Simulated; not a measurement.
The gradient vanishes at this geometry of C5H11O3Si (point group C1).

```xyz
20

C     -2.7332    -0.7011    -0.8575
O     -1.5576    -0.0720    -1.1107
Si    -0.1298    -0.1284    -0.2424
C      0.9596    -1.5433    -0.7377
C      2.1872    -1.3940    -1.2569
O     -0.6239    -0.2429     1.3379
C      0.1836    -0.4237     2.4802
O      0.6965     1.2595    -0.5767
C      0.1767     2.5735    -0.6073
H     -3.5156    -0.5408    -1.6034
H     -2.9701    -0.9634     0.1785
H      0.5705    -2.5618    -0.6001
H      2.6201    -0.4008    -1.4183
H      2.8067    -2.2516    -1.5454
H      0.7557     0.4905     2.7226
H     -0.4655    -0.6597     3.3387
H      0.9043    -1.2531     2.3548
H     -0.1559     2.9038     0.3936
H      0.9700     3.2564    -0.9501
H     -0.6794     2.6531    -1.2997
```
Charge 0, spin multiplicity 2.

Task: Minimum or saddle, according to B3LYP (VWN5)/def2-SVP, unrestricted?

Result: Minimum. Harmonic wavenumbers (cm⁻¹): 46, 58, 63, 66, 70, 84, 113, 133, 168, 188, 211, 231, 316, 345, 385, 428, 509, 553, 607, 783, 803, 835, 1005, 1012, 1042, 1150, 1154, 1170, 1176, 1178, 1209, 1212, 1279, 1305, 1418, 1464, 1469, 1473, 1476, 1477, 1478, 1481, 1668, 2993, 3002, 3062, 3076, 3099, 3106, 3113, 3113, 3127, 3212, 3256. At this point <S²> = 0.75.
